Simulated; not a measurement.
Reactions of `Cl[Si]1(Br)CC1`.

Gas-phase electronic energies from the program, PBE0-D4/def2-TZVP geometries. CCSD(T)/CBS is the MP2 limit (def2-TZVPP, def2-QZVPP) plus CCSD(T) − MP2 in def2-TZVPP, frozen cores. This one scheme is used for every species, atoms too. Functionals use def2-TZVPP. No spin–orbit coupling; open shells (•) take unrestricted orbitals. Spin–orbit coupling would lower the free atoms: a little for C, Cl, Si; clearly for Br. For Br outer-core shells are correlated without core-valence functions, so the limit isn't a true one: a few kJ/mol of doubt a bond, and 10 to 20 or more in all where bonds break to atoms. Scalar relativity is left out up to krypton. Each species was taken in one conformer, which may not be the lowest.

```
                                        reaction  CCSD(T)/CBS(def2) (eV)
  `Cl[Si]1(Br)CC1` + H–F → `F[Si]1(Br)CC1` + HCl                   -0.32
  `Cl[Si]1(Br)CC1` + CH₄ → `C[Si]1(Cl)CC1` + HBr                       ?
  `Cl[Si]1(Br)CC1` + H₂O → `O[Si]1(Br)CC1` + HCl                    0.03
     `Cl[Si]1(Br)CC1` + H₂ → `Cl[SiH]1CC1` + HBr                       ?
             `Cl[Si]1(Br)CC1` → `C=C[SiH](Cl)Br`                   -0.55
     `Cl[Si]1(Br)CC1` + H₂ → `Br[SiH]1CC1` + HCl                    0.73
`Cl[Si]1(Br)CC1` → Br• + 2 C• + Cl• + 4 H• + Si•                   33.95
```

Task: Fill in the missing values. (Estimate.)

Result: Computed: `Cl[Si]1(Br)CC1` + CH₄ → `C[Si]1(Cl)CC1` + HBr: +0.92 eV; `Cl[Si]1(Br)CC1` + H₂ → `Cl[SiH]1CC1` + HBr: +0.74 eV.

Largest T1 diagnostic: 0.012, for Si•.

Wall times of runs on species here (2 to 12 atoms): CCSD(T)/def2-QZVPP single point (6 runs), 0.15 to 6.5 s each on 2 threads; PBE0-D4/def2-TZVPP single point (13 runs), 0.05 to 4.5 s each on 2 to 4 threads; PBE0-D4/def2-TZVP relaxation (13 runs), 0.15 to 42 s each on 2 to 4 threads; CCSD(T)/def2-TZVPP single point (13 runs), 0.1 s to 3.8 min each on 2 to 4 threads. They ran on various AMD EPYC, Arm Neoverse and Intel Xeon processors (where recorded). Some hosts were shared, and the program was a development build.
